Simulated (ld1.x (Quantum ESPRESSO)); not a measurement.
# Building the TM potential for potassium (K) (PW91, scalar-relativistic).

potassium (K), norm-conserving Troullier–Martins (Kleinman–Bylander form), made with ld1.x (Quantum ESPRESSO) 7.5 (PW91, scalar-relativistic). Core [Ne], reference 3s2 3p6 3d0 4s0.75 4p0 (charge +0.25). Waves: 3s (bound): rc 0.40 bohr; 3p (bound): rc 2.15 bohr; 3d (bound, empty): rc 4.20 bohr. Local part: the d channel. Core correction: none.

Occupied shells without a wave of their own: 4s. They enter only through the test configuration that unscreens the potential.

All-electron outer shells of the reference configuration (PW91, scalar-relativistic, ld1.x):

```tsv
shell	level (eV)	outermost node (bohr)	outermost maximum (bohr)
2s	-354.90	0.11	0.32
2p	-281.75	–	0.26
3s	-36.74	0.48	1.07
3p	-20.23	0.45	1.15
4s	-3.27	1.58	3.98
4p	-1.59	1.86	5.37
3d	-0.63	–	5.57
```

(1) Does this generation succeed?

Results:

(1) No. ld1.x (Quantum ESPRESSO) 7.5 stopped with "run_pseudo: Errors in PS-KS equation": the pseudo-atom solver did not find the valence states with the expected number of nodes, which is the usual sign of a ghost state. The 3s radius of 0.40 bohr lies inside the outermost node of the all-electron wave at 0.48 bohr. Before that it printed "Warning: n=1, l=0 expected 0 nodes, found 1".

The calculation behind this lasted 0.37 s of wall time on one thread (processor not recorded).
